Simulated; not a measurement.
`CC[SiH2]S` + `O[SiH2][SiH3]` → `[SiH3][SiH2]O[SiH2]S` + `CC`  (ligand exchange at the Si–C bond)

Program: an electronic-structure code. Geometries: PBE0-D4/def2-TZVP. ΔE: electronic, gas phase. CCSD(T)/CBS adds triple-zeta CCSD(T) − MP2 to the extrapolated MP2 energy (def2 sets, frozen cores). This one scheme is used for every species. Functionals use def2-TZVPP. B3LYP here is the variant with VWN-RPA as its local correlation; programs differ in this. Each species was taken in one conformer, which may not be the lowest.

```json
{"level": "PBE-D4", "ΔE (kcal/mol)": "-27.1", "difference from CCSD(T)/CBS": "2.8"}
{"level": "r2SCAN-D4", "ΔE (kcal/mol)": "-29.7", "difference from CCSD(T)/CBS": "0.2"}
{"level": "PBE0-D4", "ΔE (kcal/mol)": "-28.2", "difference from CCSD(T)/CBS": "1.7"}
{"level": "B3LYP-D4", "ΔE (kcal/mol)": "-31.3", "difference from CCSD(T)/CBS": "-1.4"}
{"level": "ωB97X-V", "ΔE (kcal/mol)": "-29.7", "difference from CCSD(T)/CBS": "0.2"}
{"level": "ωB97M-V", "ΔE (kcal/mol)": "-29.6", "difference from CCSD(T)/CBS": "0.3"}
{"level": "B2PLYP", "ΔE (kcal/mol)": "-30.4", "difference from CCSD(T)/CBS": "-0.5"}
{"level": "PBE", "ΔE (kcal/mol)": "-26.1", "difference from CCSD(T)/CBS": "3.8"}
{"level": "r2SCAN", "ΔE (kcal/mol)": "-29.4", "difference from CCSD(T)/CBS": "0.5"}
{"level": "PBE0", "ΔE (kcal/mol)": "-27.3", "difference from CCSD(T)/CBS": "2.6"}
{"level": "B3LYP", "ΔE (kcal/mol)": "-29.8", "difference from CCSD(T)/CBS": "0.1"}
{"level": "HF/def2-TZVPP", "ΔE (kcal/mol)": "-33.7", "difference from CCSD(T)/CBS": "-3.8"}
{"level": "MP2/def2-TZVPP", "ΔE (kcal/mol)": "-30.1", "difference from CCSD(T)/CBS": "-0.2"}
{"level": "SCS-MP2/def2-TZVPP", "ΔE (kcal/mol)": "-30.9", "difference from CCSD(T)/CBS": "-1.0"}
{"level": "CCSD/def2-TZVPP", "ΔE (kcal/mol)": "-30.3", "difference from CCSD(T)/CBS": "-0.4"}
{"level": "CCSD(T)/def2-TZVPP", "ΔE (kcal/mol)": "-29.9", "difference from CCSD(T)/CBS": "0.0"}
{"level": "HF/def2-QZVPP", "ΔE (kcal/mol)": "-34.0", "difference from CCSD(T)/CBS": "-4.1"}
{"level": "MP2/def2-QZVPP", "ΔE (kcal/mol)": "-30.2", "difference from CCSD(T)/CBS": "-0.3"}
{"level": "SCS-MP2/def2-QZVPP", "ΔE (kcal/mol)": "-31.0", "difference from CCSD(T)/CBS": "-1.1"}
{"level": "HF/CBS(def2)", "ΔE (kcal/mol)": "-34.1", "difference from CCSD(T)/CBS": "-4.2"}
{"level": "MP2/CBS(def2)", "ΔE (kcal/mol)": "-30.1", "difference from CCSD(T)/CBS": "-0.2"}
{"level": "CCSD/CBS(def2)", "ΔE (kcal/mol)": "-30.3", "difference from CCSD(T)/CBS": "-0.4"}
{"level": "CCSD(T)/CBS", "ΔE (kcal/mol)": "-29.9", "difference from CCSD(T)/CBS": "0"}
```

Largest T1 diagnostic among the species: 0.012.

The D4 term adds −1.5 kcal/mol with B3LYP and −0.9 kcal/mol with PBE0; it sums over pairs of atoms, weighted by their polarisabilities, and B3LYP, whose exchange is more repulsive, gets the larger term. In def2-TZVPP, CCSD(T) changes the Hartree–Fock value by +3.8 kcal/mol (the triples alone add +0.4 kcal/mol) and MP2 changes it by +3.6 kcal/mol. From PBE to PBE0 (25 % exact exchange), in def2-TZVPP and without D4, ΔE moves by −1.2 kcal/mol.

CCSD(T)/CBS has its own doubt, a few kJ/mol and more with outer-core shells, so smaller differences from it don't rank the levels.

Wall-clock times of runs on species here (8 to 13 atoms): PBE-D4/def2-TZVPP single point (4 runs), 0.75 to 4 s each on 2 to 4 threads; r2SCAN-D4/def2-TZVPP single point (4 runs), 1.1 to 8 s each on 2 to 4 threads; wB97X-V/def2-TZVPP single point (4 runs), 2.4 to 14 s each on 2 to 4 threads; MP2/def2-QZVPP single point (3 runs), 11 to 39 s each on 2 to 4 threads; CCSD(T)/def2-TZVPP single point (4 runs), 2.4 s to 16 min each on 2 to 4 threads, plus one NVIDIA H100 GPU for one of the runs; CCSD(T)/def2-QZVPP single point, 4.8 min on 2 threads. They ran on various AMD EPYC, Arm Neoverse and Intel Xeon processors (where recorded). Some hosts and some GPUs were shared with other jobs. The program was a development build.
